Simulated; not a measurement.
Reactions of CH₅F₂NSi, SMILES `N[SiH](F)CF`.

Program: an electronic-structure code. Geometries: PBE0-D4/def2-TZVP. ΔE: electronic, gas phase. CCSD(T)/CBS is the MP2 limit (def2-TZVPP, def2-QZVPP) plus CCSD(T) − MP2 in def2-TZVPP, frozen cores. This one scheme is used for every species, atoms too. Functionals use def2-TZVPP. B3LYP here is the variant with VWN-RPA as its local correlation; programs differ in this. No spin–orbit coupling; open shells (•) take unrestricted orbitals. Spin–orbit coupling would lower the free atoms: a little for C, F, Si. One conformer a species, not always the lowest.

| reaction | CCSD(T)/CBS(def2) (kcal/mol) |
| --- | --- |
| `N[SiH](F)CF` + H₂S → `FC[SiH](F)S` + NH₃ | 1.3 |
| `N[SiH](F)CF` + `N[SiH](O)O` → `N[Si@H](F)O[Si@@H](N)O` + `CF` | -37.1 |
| `N[SiH](F)CF` → `NC(F)(F)[SiH3]` | ? |
| `N[SiH](F)CF` → C• + 2 F• + 5 H• + N• + Si• | ? |
| `N[SiH](F)CF` + H₂ → `N[SiH2]CF` + H–F | 32.9 |
| `N[SiH](F)CF` + `N[SiH](N)O` → `N[Si@H](O)N[Si@@H](N)F` + `CF` | -25.0 |
| `N[SiH](F)CF` → `FCN[SiH2]F` | ? |
| `N[SiH](F)CF` + CH₃OH → `OC[SiH](F)CF` + NH₃ | 20.0 |
| `N[SiH](F)CF` + `CC(O)F` → `CC(F)OCF` + `N[SiH2]F` | 5.6 |
| `N[SiH](F)CF` + `O[Si](O)(O)Cl` → `N[SiH](F)Cl` + `O[Si](O)(O)CF` | -0.4 |

Fill in the missing values. (Estimate.)

The calculation gave: `N[SiH](F)CF` → `NC(F)(F)[SiH3]`: +72.2 kcal/mol; `N[SiH](F)CF` → C• + 2 F• + 5 H• + N• + Si•: +889.0 kcal/mol; `N[SiH](F)CF` → `FCN[SiH2]F`: +5.4 kcal/mol.

Largest T1 diagnostic: 0.012, for `NC(F)(F)[SiH3]`.

Wall-clock times of runs on species here (2 to 15 atoms): PBE0-D4/def2-TZVPP single point (22 runs), 0.05 to 10 s each on 2 to 4 threads, plus one NVIDIA H100 GPU for 2 of the runs; PBE0-D4/def2-TZVP vibrational analysis (18 runs), 0.15 s to 4.3 min each on 2 to 4 threads. They ran on various AMD EPYC, Arm Neoverse and Intel Xeon processors (where recorded). Some hosts and some GPUs were shared, and the program was a development build.
